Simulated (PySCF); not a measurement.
Work out the structure from these simulated measurements.

Formula: C2H14SSi4.

* Dipole: 1.00 D [PBE0/pcSseg-1]
* Rotational structure: rotational constants A, B, C: 1.104, 0.628, 0.478 GHz [GFN2-xTB]
* 1H NMR: chemical shifts (computed TMS as zero) by class: 4.78 (1 H), 4.48 (1 H), 4.27 (1 H), 3.61 (3 H), 3.50 (1 H), 3.44 (1 H), 2.11 (3 H), 0.32 (3 H) ppm [GIAO PBE0/pcSseg-1]
* 13C NMR: chemical shifts (computed TMS as zero) by class: 19.0 (1 C), -8.0 (1 C) ppm [GIAO PBE0/pcSseg-1]
* NMR, other nuclei: isotropic shieldings of nuclei other than C and H, by class: 393 (1 Si), 432 (1 Si), 464 (1 Si), 473 (1 Si), 726 (1 S) ppm [GIAO PBE0/pcSseg-1]

The electronic properties come from PySCF, for the isolated species, density fitting. Levels stand in brackets. The structure is a single GFN2-xTB conformer in the gas phase; no vibrational or solvent corrections. NMR classes are plain means over equivalent atoms (diastereotopic ones count apart unless rotation or inversion swaps them), as if these changed places fast.

Q: Give a SMILES that accounts for the data.

A: Numbering: `[CH3:1][S:2][SiH2:3][Si@H:4]([CH3:5])[SiH2:6][SiH3:7]`. Its formula, C2H14SSi4, gives 0 degrees of unsaturation, so no ring and no π bond. 2 carbons fall into 2 classes; from least to most shielded: S-methyl carbon [C1] (19.0 ppm), Si-methyl carbon [C5] (-8.0 ppm). Hydrogen classes from least to most shielded: 1 H on an SiH2 silicon, Si3 (4.78 ppm), 1 H on an SiH2 silicon, Si3 (4.48 ppm), 1 H on an SiH silicon, Si4 (4.27 ppm), 3 H on an SiH3 silicon, Si7 (3.61 ppm), 1 H on an SiH2 silicon, Si6 (3.50 ppm), 1 H on an SiH2 silicon, Si6 (3.44 ppm), 3 H on an S-methyl carbon, C1 (2.11 ppm), 3 H on an Si-methyl carbon, C5 (0.32 ppm). The other shieldings belong to: 393 ppm, SiH2 silicon [Si3]; 432 ppm, SiH silicon [Si4]; 464 ppm, SiH3 silicon [Si7]; 473 ppm, SiH2 silicon [Si6]; 726 ppm, sulfur bonded to C and Si [S2]. The optimised geometry has point group C1 and is an asymmetric top. Structure: `CS[SiH2][Si@H](C)[SiH2][SiH3]`. Computed isomers that give other values at the same levels: `[SiH3]CS[SiH2]C([SiH3])[SiH3]` (13C chemical shifts (computed TMS as zero) by class: 8.9 (1 C), -17.7 (1 C) ppm); `C[Si@H]([SiH3])C[SiH2]S[SiH3]` (13C chemical shifts (computed TMS as zero) by class: -0.4 (1 C), -1.5 (1 C) ppm); `CCS[SiH2][SiH]([SiH3])[SiH3]` (13C chemical shifts (computed TMS as zero) by class: 34.6 (1 C), 19.1 (1 C) ppm). The assignments are read from this structure; whether some other isomer fits the data as well wasn't checked. The mirror image fits equally.

Conformer computed: `[CH3:1][S:2][SiH2:3][Si@H:4]([CH3:5])[SiH2:6][SiH3:7]`: C1–S2–Si3–Si4 172°, S2–Si3–Si4–C5 55°, Si3–Si4–Si6–Si7 55°.

Run times: 4 timed runs behind this (PBE0/pcSseg-1 NMR shielding; inputs of 21 atoms) needed 45 s to 1.9 min of wall time each, on one thread of Arm Neoverse N1 or Arm Neoverse V2. The hosts were shared with other jobs.
